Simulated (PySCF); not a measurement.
Identify the compound

The spectra below were simulated for a compound C₅H₁₀O₂Si.

$^{1}$H NMR (500 MHz, computed): δ 8.14 (s, 1H), 6.93 (q, 1H), 5.22 (s, 2H), 1.90 (d, 3H), 1.69 (s, 3H).

$^{13}$C{$^{1}$H} NMR (computed): δ 165.1 (CH), 151.2 (CH), 134.4 (C), 16.7 (CH3), 15.1 (CH3).

- shieldings: GIAO PBE0/pcSseg-1
- GFN2-xTB structure
- program: PySCF 2.14.0 with density-fitted response routines
- no solvent, one averaged value for each set of equivalent atoms, no relativistic terms, single conformer

Shifts are taken against calculated references (same method and geometry level): $^{1}$H (σref 31.72) and $^{13}$C (σref 186.93) vs TMS.

**Question.** Which of these isomers gave the spectra?
A. C/C=C(\C)[SiH2]OC=O
B. C=C[C@]1(O)C[Si@@H](O)C1
C. CO[C@]1(C(C)=O)C[SiH2]1
D. [SiH3]OCCC1=CCO1
E. CC(C)[SiH2]C(=O)C=O
F. C[C@@H]1COCC(=O)[SiH2]1

**Answer.** A. 

1. The formula gives 2 degrees of unsaturation (no ring in the answer).
2. 5 carbon signals for 5 carbons: no two carbons are equivalent.
3. Carbon types of the structure: 1 × C, 2 × CH, 2 × CH3, leaving 2 H on heteroatoms.
4. δC 165.1: carbonyl carbon.
5. δC 151.2: alkene CH; as expected for a trigonal carbon in a double bond.
6. δC 134.4: fully substituted alkene carbon; the olefinic region.
7. δH 6.93: hydrogen on an alkene CH; attached to an sp2 carbon and in the plane of the double bond.
8. δH 1.90, 1.69: hydrogen on an allylic methyl carbon; allylic position.

The others: CO[C@]1(C(C)=O)C[SiH2]1 would give 6 signals for carbon-bound and other non-exchanging H, not 5; C[C@@H]1COCC(=O)[SiH2]1 would give 8 signals for carbon-bound and other non-exchanging H, not 5; CC(C)[SiH2]C(=O)C=O would give 4 carbon signals, not 5; C=C[C@]1(O)C[Si@@H](O)C1 would give 4 carbon signals, not 5; [SiH3]OCCC1=CCO1 has carbons computed at 177.9, 107.7, 77.4, 64.0, 35.9, with a different DEPT pattern.

Shifts are as computed. Against solution values, carbons near 30 ppm lie about +3 ppm off and those near 130 ppm about +5 ppm. Of 1309 compounds with measured shifts, 239 miss one by over three times the rms of a fit or turn the order of signals round; such compounds aren't used in these exercises. Multiplicities follow the n + 1 count of equivalent neighbours, as no J values were calculated; m marks all less simple cases, F and P coupling included.

Cost: 6 timed runs behind this (PBE0/pcSseg-1 NMR shielding; inputs of 18 atoms) took 34 s to 2 min of wall time each (median 66 s), on one thread of various Arm Neoverse and Intel Xeon processors. The hosts were shared with other jobs.
